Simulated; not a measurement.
Species: Cn. Configuration: [Rn] 5f14 6d10 7s1 7d1 (a chosen configuration; the ground configuration is not known).

Method: scalar-relativistic Kohn-Sham, r2SCAN, spin-polarised, spherical densities, finite nucleus; open shells are filled with parallel spins first (spin-orbit coupling, left out, can overturn this in heavy ions); meta-GGA in the generalised Kohn-Sham scheme; Fermi nuclear charge, rms radius 6.07 fm (estimated from 0.836 A^(1/3) + 0.57 fm); computed with a radial shooting solver on a logarithmic mesh with Libxc functionals.

Energy parts (eV):
| part | energy |
|---|---|
| total | -1276615.41 |
| kinetic | 1689447.64 |
| electron-nucleus | -3401824.68 |
| Hartree | 454315.99 |
| exchange-correlation | -18554.36 |

Orbitals (lengths in bohr, moments of r in powers of bohr; <r^-3> diverges for s and p1/2; r(max) is where P^2 peaks; r(90%) holds 90 % of the orbital's charge):
orbital  occ.  eigenvalue (eV)  <r^-3>  r(90%)   <1/r>    r(max)
1s up       1        -192344.1       -  0.0187   187.1  0.005268
1s down     1        -192344.0       -  0.0187   187.1  0.005268
2s up       1        -39200.64       -  0.0652   44.20   0.03428
2s down     1        -39200.64       -  0.0652   44.20   0.03428
2p up       3        -29452.26  116200  0.0685   31.38   0.03184
2p down     3        -29452.26  116200  0.0685   31.38   0.03184
3s up       1        -10524.04       -   0.159   15.75   0.09929
3s down     1        -10524.03       -   0.159   15.75   0.09929
3p up       3        -7918.132   30640   0.176   12.29    0.1079
3p down     3        -7918.121   30640   0.176   12.29    0.1079
3d up       5        -6331.068    2680   0.167   11.04   0.08954
3d down     5        -6331.058    2680   0.167   11.04   0.08954
4s up       1        -3013.815       -   0.328   6.872    0.2203
4s down     1        -3013.793       -   0.328   6.872    0.2203
4p up       3        -2169.323    8909   0.371   5.591    0.2465
4p down     3        -2169.296    8909   0.371   5.591    0.2465
4d up       5        -1562.969   735.5   0.391   4.995    0.2494
4d down     5        -1562.942   735.6   0.391   4.995    0.2493
4f up       7        -1000.788   172.1   0.384   4.628    0.2105
4f down     7        -1000.765   172.1   0.384   4.628    0.2105
5s up       1        -782.4436       -   0.639   3.235    0.4402
5s down     1        -782.4244       -   0.639   3.235    0.4402
5p up       3        -503.7730    2508   0.742   2.650    0.5037
5p down     3        -503.7472    2509   0.742   2.650    0.5037
5d up       5        -282.8223   184.0   0.852   2.267    0.5536
5d down     5        -282.7755   184.0   0.852   2.267    0.5535
5f up       7         -80.0476   31.41    1.07   1.829    0.6118
5f down     7         -79.9964   31.41    1.07   1.829    0.6117
6s up       1        -143.8584       -    1.31   1.473    0.8739
6s down     1        -143.8439       -    1.31   1.472    0.8742
6p up       3         -69.0813   492.9    1.67   1.123     1.062
6p down     3         -69.0405   494.8    1.67   1.126     1.062
6d up       5         -14.8598   20.01    2.58  0.7576     1.389
6d down     5         -14.2995   20.68    2.54  0.7677     1.380
7s up       1         -15.5972       -    3.36  0.5481     2.037
7d up       1          -0.6985  0.1213    15.9  0.1092     9.386

The highest occupied level is 7d up at -0.698 eV. Summed over all electrons, <r^2> = 198.0 bohr^2, which gives a Langevin (diamagnetic) susceptibility term of -157 x 10^-6 cm^3/mol. The density falls to 0.001 e/bohr^3 at r = 4.00 bohr. The spin density at the nucleus is 2036 e/bohr^3 (1s 8, 2s 4, 3s 1, 4s -0, 5s 3, 6s 19, 7s 2000).

Run on one thread of a shared host, so times are rough (Arm Neoverse N1): 1 s of CPU time, 1 s wall, 34 iterations on 2440 mesh points.

Empty levels of this run are not shown, since the potential may be unsettled where no density lies.
